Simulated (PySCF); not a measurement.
## Md⁸³⁺ (mendelevium, charge +83): Hartree-Fock from Schrödinger to Dirac-Coulomb-Breit

Occupied: 1s1/2, 2s1/2, 2p1/2, 2p3/2, 3s1/2, 3p1/2, 3p3/2. Hartree-Fock calculated with PySCF 2.14 in an uncontracted even-tempered set (16 s from 16 bohr⁻², ratio 2.7; 14 p from 19 bohr⁻², ratio 2.7), Gaussian nucleus throughout. NR is non-relativistic, sf-X2C the spin-free one-electron X2C Hamiltonian, X2C adds the bare one-electron spin-orbit term, X2C-SNSO screens it by Boettger's factors, DC is four-component Dirac-Coulomb, and the Gaunt and Breit terms are added at first order (total energies over the DC spinors, levels after relaxing the spinors in that mean field). QED terms are absent. Levels marked empty are virtual spinors of this ion; the basis has s and p functions only, so 3d, which can lie below the n = 4 levels, is absent.

| Hamiltonian | E (hartree) |
| --- | --- |
| NR | -23169.4230 |
| sf-X2C | -26561.3916 |
| X2C | -26727.0199 |
| X2C-SNSO | -26719.3141 |
| DC | -26742.3629 |
| DC+Gaunt | -26693.3620 |
| DC+Breit | -26697.8584 |

```csv
level (eV),NR,sf-X2C,X2C,X2C-SNSO,DC,DC+Gaunt,DC+Breit
1s1/2,-130205.3,-154344.8,-154202.5,-154209.1,-154492.7,-153758.6,-153810.5
2s1/2,-29106.2,-36190.7,-36148.2,-36150.1,-36200.9,-36107.2,-36115.6
2p1/2,-28517.9,-30561.9,-35401.6,-35264.8,-35315.3,-35165.1,-35177.0
2p3/2,-28517.9,-30561.9,-28996.9,-29025.3,-29056.6,-28970.3,-28982.7
3s1/2,-12000.6,-14181.6,-14169.1,-14169.7,-14182.4,-14158.6,-14161.5
3p1/2,-11745.7,-12563.8,-13850.0,-13814.7,-13828.4,-13790.8,-13794.7
3p3/2,-11745.7,-12563.8,-12131.1,-12139.0,-12146.5,-12124.0,-12128.1
4s1/2 (empty),-6371.1,-7217.7,-7214.5,-7214.6,-7219.1,-7209.9,-7211.3
4p1/2 (empty),-6259.1,-6619.3,-7103.1,-7089.8,-7095.0,-7080.7,-7082.5
4p3/2 (empty),-6259.1,-6619.3,-6457.1,-6460.0,-6462.6,-6454.1,-6455.9
```

Question: How large are the two-electron picture-change error of X2C and the Breit correction in the total energy?

Answer: X2C-1e lies 15.3429 hartree above Dirac-Coulomb; Gaunt adds 49.0009 and the full Breit term 44.5044 hartree.

| interval (eV) | X2C | X2C-SNSO | DC | DC+Gaunt | DC+Breit |
| --- | --- | --- | --- | --- | --- |
| 2p3/2 − 2p1/2 | 6405 | 6240 | 6259 | 6195 | 6194 |
| 3p3/2 − 3p1/2 | 1719 | 1676 | 1682 | 1667 | 1667 |
| 4p3/2 − 4p1/2 | 646.0 | 629.8 | 632.5 | 626.6 | 626.6 |

Weight of the small component: 1s1/2 0.159, 2s1/2 0.0387, 2p1/2 0.0388, 2p3/2 0.0317, 3s1/2 0.0149, 3p1/2 0.0148, 3p3/2 0.0128, 4s1/2 0.00712, 4p1/2 0.00728, 4p3/2 0.00630.

Koopmans' value for the highest occupied level at DC+Breit: 12128.1 eV, against an ionisation energy of 12130 ± 190 eV (theoretical estimate listed by NIST; NIST Atomic Spectra Database, ionization energies); the former lacks relaxation, correlation, QED and recoil.

The whole ladder took 140 s of wall time on 1 thread of Intel(R) Xeon(R) Platinum 8259CL CPU @ 2.50GHz (shared host), launched as `OMP_NUM_THREADS=1 python relrun2.py TASK.json OUT` (a driver that calls PySCF for each Hamiltonian).
